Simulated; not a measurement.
Reaction (ligand exchange at a B–C bond): `FCCBS` + H–F → `FBS` + `CCF`

Calculated with an electronic-structure code (gas phase, PBE0-D4/def2-TZVP geometries, no zero-point term in ΔE). CCSD(T)/CBS adds triple-zeta CCSD(T) − MP2 to the extrapolated MP2 energy (def2 sets, frozen cores). This one scheme is used for every species. Each species was taken in one conformer, which may not be the lowest.

```csv
species,CCSD(T)/CBS(def2) energy (Eh)
`FCCBS`,-602.10025
H–F,-100.39570
`FBS`,-523.64132
`CCF`,-178.90141
```

(1) Work out ΔE.

Largest T1 diagnostic among the species: 0.014.

## Answers

(1) ΔE = (-523.64132) + (-178.90141) − (-602.10025) − (-100.39570) = -0.04678 Eh = -122.8 kJ/mol.

In def2-TZVPP, CCSD(T) changes the Hartree–Fock value by +25.8 kJ/mol (the triples alone add +2.8 kJ/mol) and MP2 changes it by +28.6 kJ/mol. The D4 term adds +8.9 kJ/mol with B3LYP and +5.1 kJ/mol with PBE0; it sums over pairs of atoms, weighted by their polarisabilities, and B3LYP, whose exchange is more repulsive, gets the larger term.

B3LYP here is the variant with VWN-RPA as its local correlation; programs differ in this.

Wall times of runs on species here (2 to 11 atoms): PBE0-D4/def2-TZVPP single point (4 runs), 0.15 to 2.9 s each on 2 to 4 threads; PBE0-D4/def2-TZVP vibrational analysis (3 runs), 1.2 to 30 s each on 2 threads. The processor was Arm Neoverse V1 (where recorded). Some hosts were shared, so the times are rough. The program was a development build.
